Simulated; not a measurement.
All-electron atom: Md II in [Rn] 5f13 7p1 (not the ground configuration).

All-electron calculation, scalar-relativistic Kohn-Sham, r2SCAN, spin-unpolarised, spherical densities, finite nucleus; meta-GGA in the generalised Kohn-Sham scheme; Fermi nuclear charge, rms radius 5.89 fm (estimated from 0.836 A^(1/3) + 0.57 fm). Program: a radial shooting solver on a logarithmic mesh with Libxc functionals.

Energy parts (hartree):
| part | energy |
|---|---|
| total | -35612.2913 |
| kinetic | 43759.3140 |
| electron-nucleus | -91864.8486 |
| Hartree | 13054.0484 |
| exchange-correlation | -560.8051 |

Orbitals (lengths in bohr, moments of r in powers of bohr; r(90%) holds 90 % of the orbital's charge):
| orbital | occ. | eigenvalue (hartree) | <1/r> | r(90%) |
|---|---|---|---|---|
| 1s | 2 | -5379.103 | 146.7 | 0.0221 |
| 2s | 2 | -1045.421 | 34.68 | 0.0777 |
| 2p | 6 | -836.2603 | 27.27 | 0.0779 |
| 3s | 2 | -272.3715 | 12.66 | 0.188 |
| 3p | 6 | -215.3651 | 10.61 | 0.202 |
| 3d | 10 | -172.7769 | 9.710 | 0.190 |
| 4s | 2 | -73.50506 | 5.542 | 0.392 |
| 4p | 6 | -54.91264 | 4.747 | 0.432 |
| 4d | 10 | -38.59910 | 4.276 | 0.457 |
| 4f | 14 | -22.23310 | 3.932 | 0.459 |
| 5s | 2 | -17.18906 | 2.556 | 0.785 |
| 5p | 6 | -11.24926 | 2.168 | 0.898 |
| 5d | 10 | -5.62842 | 1.826 | 1.06 |
| 5f | 13 | -0.52580 | 1.251 | 1.74 |
| 6s | 2 | -2.64541 | 1.078 | 1.76 |
| 6p | 6 | -1.28481 | 0.8213 | 2.28 |
| 7p | 1 | -0.21873 | 0.2469 | 7.05 |

The highest occupied level is 7p at -5.952 eV. The density falls to 0.001 e/bohr^3 at r = 4.67 bohr. Summed over all electrons, <r^2> = 78.71 bohr^2, which gives a Langevin (diamagnetic) susceptibility term of -62.3 x 10^-6 cm^3/mol.

Time and hardware: the calculation behind this took 0.17 s (wall time) on one thread (processor not recorded).
